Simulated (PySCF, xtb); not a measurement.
oxalic acid (C2H2O4), SMILES O=C(O)C(=O)O.

Geometry optimised at PBE0-D3(BJ)/def2-SVP. The values are those of a single conformer.

Computed with IEF-PCM-PBE0/def2-SVP run with PySCF 2.14.0.

The values are the electrostatic part of the solvation free energy, E(continuum) − E(gas) at the gas-phase geometry, in a cavity of scaled van der Waals radii (PySCF's table); cavitation and dispersion terms are not included. In vacuum the orbital gap is 6.30 eV. The dipole moment in vacuum is 0.00 D.

Computed values in water (ε = 78.36), N,N-dimethylformamide (ε = 37.22), diethylether (ε = 4.24):
```
solvent                    ε  ΔG(elec) (kcal/mol)  dipole (D)  gap (eV)
---------------------  -----  -------------------  ----------  --------
water                  78.36                -11.4        0.00      6.39
N,N-dimethylformamide  37.22                -11.1        0.00      6.38
diethylether            4.24                 -7.7        0.00      6.36
```

For comparison, GFN2-xTB/ALPB(water) (xtb, at the GFN2-xTB geometry, all terms of that model) gives -13.5 kcal/mol.
